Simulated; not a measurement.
Neutral astatine inside a hard spherical wall (all orbitals vanish at R), configuration held at [Hg] 6p5 and not refilled when levels cross. Method: scalar-relativistic Kohn-Sham, LDA (Slater exchange, Perdew-Wang correlation), spin-polarised, spherical densities, point nucleus; open shells are filled with parallel spins first (spin-orbit coupling, left out, can overturn this in heavy ions); computed with a radial shooting solver on a logarithmic mesh with Libxc functionals. Eigenvalues in eV for spin up, with the zero of energy where the potential of the charges vanishes at infinity; a dash marks a level that is unbound or too diffuse for the functional's potential to be trusted. A positive occupied level is held by the wall or, in an anion where self-interaction has pushed it up, behind a barrier. The pressure on the wall is -dE/dV.

R (bohr)	E (hartree)	kinetic (hartree)	e(5p)	e(5d)	e(6s)	e(6p)	e(7s, empty)	e(6d, empty)	pressure (GPa)
free	-22855.9614	26122.912	-116.92	-39.784	-19.867	-7.068	-0.765	-	0
20	-22855.9614	26122.912	-116.92	-39.784	-19.867	-7.068	-0.762	0.786	< 0.0001
15	-22855.9614	26122.912	-116.92	-39.784	-19.867	-7.068	-0.736	1.040	< 0.0001
8	-22855.9594	26122.932	-116.81	-39.670	-19.768	-6.975	0.499	2.496	0.103
7	-22855.9533	26122.982	-116.57	-39.437	-19.569	-6.783	1.675	3.371	0.541
5	-22855.8252	26123.761	-114.12	-37.060	-17.619	-4.622	10.345	8.724	18.3
3	-22852.8691	26136.759	-96.755	-20.823	-0.995	17.660	77.938	46.419	1430
2.5	-22848.0053	26156.117	-81.798	-6.698	18.832	44.097	145.84	84.784	6000

Timing: 8 timed runs behind this took 0.29 to 0.33 s of wall time each (median 0.32 s), on one thread (processor not recorded).
